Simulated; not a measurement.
Reaction (ligand exchange at the Si–O bond): `OCCO[SiH3]` + CH₃SH → `CS[SiH3]` + `OCCO`

Computed with an electronic-structure code on PBE0-D4/def2-TZVP structures; ΔE is electronic, products minus reactants. CCSD(T)/CBS is the MP2 limit (def2-TZVPP, def2-QZVPP) plus CCSD(T) − MP2 in def2-TZVPP, frozen cores. This one scheme is used for every species. DFT in def2-TZVPP. B3LYP here is the variant with VWN-RPA as its local correlation; programs differ in this. Each species was taken in one conformer, which may not be the lowest.

`OCCO[SiH3]`:

```xyz
13

O     0.681   -0.377    2.261
C    -0.256   -1.039    1.450
C    -0.036   -0.743   -0.012
O    -0.168    0.657   -0.196
Si    0.044    1.376   -1.662
H     0.650    0.553    2.015
H    -1.285   -0.760    1.721
H    -0.138   -2.111    1.627
H     0.969   -1.067   -0.309
H    -0.773   -1.284   -0.620
H    -0.155    2.827   -1.443
H    -0.945    0.858   -2.647
H     1.411    1.110   -2.187
```

CH₃SH:

Cartesian coordinates in Å:
```
C 0.093 -0.347 -0.335
S -0.949 0.615 0.784
H 0.546 0.283 -1.100
H -0.567 -1.064 -0.824
H 0.861 -0.896 0.207
H 0.017 1.409 1.268
```

`CS[SiH3]`:

Z-matrix (Å, degrees):
```
C
S 1 1.816
H 1 1.090 2 106.8
H 1 1.090 2 111.1 3 118.6
H 1 1.090 2 111.1 3 -118.6
Si 2 2.124 1 99.1 3 -180.0
H 6 1.483 2 106.4 1 179.9
H 6 1.488 2 111.1 1 60.0
H 6 1.488 2 111.1 1 -60.2
```

`OCCO`:

Z-matrix (Å, degrees):
```
C
C 1 1.511
O 1 1.405 2 111.3
H 1 1.094 2 110.1 3 119.3
H 1 1.103 2 109.4 3 -123.0
O 2 1.418 1 110.8 3 56.7
H 2 1.092 1 109.7 3 -59.7
H 2 1.098 1 110.6 3 -179.0
H 3 0.964 1 106.3 2 -41.9
H 6 0.961 2 108.4 1 72.1
```

```csv
level,ΔE (kcal/mol),difference from CCSD(T)/CBS
PBE-D4,4.4,-3.5
B3LYP-D4,8.5,0.6
ωB97X-V,8.0,0.1
ωB97M-V,7.9,0.0
PBE,4.6,-3.3
r2SCAN,6.8,-1.1
PBE0,5.5,-2.4
B3LYP,8.8,0.9
HF/def2-TZVPP,12.2,4.3
MP2/def2-TZVPP,8.2,0.3
SCS-MP2/def2-TZVPP,9.5,1.6
CCSD(T)/def2-TZVPP,8.6,0.7
HF/def2-QZVPP,12.6,4.7
MP2/def2-QZVPP,8.0,0.1
SCS-MP2/def2-QZVPP,9.2,1.3
CCSD/CBS(def2),8.6,0.7
CCSD(T)/CBS,7.9,0
```

Largest T1 diagnostic among the species: 0.011.

From PBE to PBE0 (25 % exact exchange), in def2-TZVPP and without D4, ΔE moves by +0.9 kcal/mol. In def2-TZVPP, CCSD(T) changes the Hartree–Fock value by −3.6 kcal/mol (the triples alone add −0.7 kcal/mol) and MP2 changes it by −3.9 kcal/mol.

CCSD(T)/CBS has its own doubt, a few kJ/mol and more with outer-core shells, so smaller differences from it don't rank the levels.

Wall-clock times of runs on species here (6 to 13 atoms): PBE-D4/def2-TZVPP single point (4 runs), 0.4 to 3 s each on 2 to 4 threads; B97M-V/def2-TZVPP single point (2 runs), 0.9 to 4.4 s each on 4 threads; wB97X-V/def2-TZVPP single point (4 runs), 0.9 to 9 s each on 2 to 4 threads; CCSD(T)/def2-TZVPP single point (4 runs), 1.4 s to 4.6 min each on 2 to 4 threads, plus one NVIDIA H100 GPU for one of the runs; PBE0-D4/def2-TZVP relaxation (4 runs), 2.7 to 28 s each on 2 to 4 threads; PBE0-D4/def2-TZVP vibrational analysis (2 runs), 7.5 to 39 s each on 4 threads. They ran on various AMD EPYC, Arm Neoverse and Intel Xeon processors. The hosts and some GPUs were shared, so the times are rough. The program was a development build.
